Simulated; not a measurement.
`[BH2][Zn][NH2]` + `CBS` → `BSBC` + `[NH2][ZnH]` at 400 K and 1 bar (cleavage of the B–Zn bond).

Isolated molecules relaxed with PBE0-D4/def2-TZVP; ΔE leaves out vibrations. CCSD(T)/CBS is the MP2 limit (def2-TZVPP, def2-QZVPP) plus CCSD(T) − MP2 in def2-TZVPP, frozen cores. Scalar relativity is left out up to krypton. One conformer a species, not always the lowest.

```json
{"species": "`[BH2][Zn][NH2]`", "CCSD(T)/CBS energy (Eh)": "-1860.24610", "H − E (kJ/mol)": "141.9", "S (J/(mol·K))": "339.8"}
{"species": "`CBS`", "CCSD(T)/CBS energy (Eh)": "-463.66090", "H − E (kJ/mol)": "177.9", "S (J/(mol·K))": "309.0"}
{"species": "`BSBC`", "CCSD(T)/CBS energy (Eh)": "-489.06011", "H − E (kJ/mol)": "218.3", "S (J/(mol·K))": "354.1"}
{"species": "`[NH2][ZnH]`", "CCSD(T)/CBS energy (Eh)": "-1834.88092", "H − E (kJ/mol)": "99.5", "S (J/(mol·K))": "279.2"}
```

H − E and S are ideal-gas, rigid-rotor, harmonic terms from PBE0-D4/def2-TZVP, for one conformer and one mirror image of each species. 1 Eh = 2625.50 kJ/mol, R = 8.31446 J/(mol·K).

Question: By hand: ΔE, ΔH, ΔS and ΔG.

Answer: ΔE = (-489.06011) + (-1834.88092) − (-1860.24610) − (-463.66090) = -0.03403 Eh = -89.3 kJ/mol. Δ(H − E) = 218.3 + 99.5 − 141.9 − 177.9 = -2.0, so ΔH = -91.3 kJ/mol. ΔS = 354.1 + 279.2 − 339.8 − 309.0 = -15.5 J/(mol·K). ΔG = -91.3 − 400 × (-15.5)/1000 = -85.1 kJ/mol.

Question: By hand: the equilibrium constant, and the temperature at which ΔG would vanish if ΔH and ΔS stayed fixed.

Answer: log₁₀ K = −ΔG/(RT ln 10) = 11.1. ΔG = 0 at ΔH/ΔS = 5890 K, far beyond where these terms or the molecules hold.

ΔH outweighs TΔS. A doubt of 5 kJ/mol in ΔE shifts log₁₀ K by 0.7 here. Other conformers and mirror images would add mixing entropy, several J/(mol·K) or more a flexible species. These are equilibria of isolated gas molecules and say nothing of rates. Largest T1 diagnostic: 0.016 (customary marks: 0.02 for closed shells, 0.045 for open ones).

Wall times of runs on species here (5 to 10 atoms): PBE0-D4/def2-TZVPP single point (4 runs), 1.3 to 2.8 s each; MP2/def2-QZVPP single point (2 runs), 12 to 14 s each; PBE0-D4/def2-TZVP relaxation (4 runs), 9 to 24 s each; CCSD(T)/def2-TZVPP single point (2 runs), 24 to 38 s each; PBE0-D4/def2-TZVP vibrational analysis (4 runs), 24 to 79 s each. They ran on 2 threads of Arm Neoverse V1 or Intel Xeon Platinum 8581C (where recorded). Some hosts were shared, so the times are rough. The program was a development build.
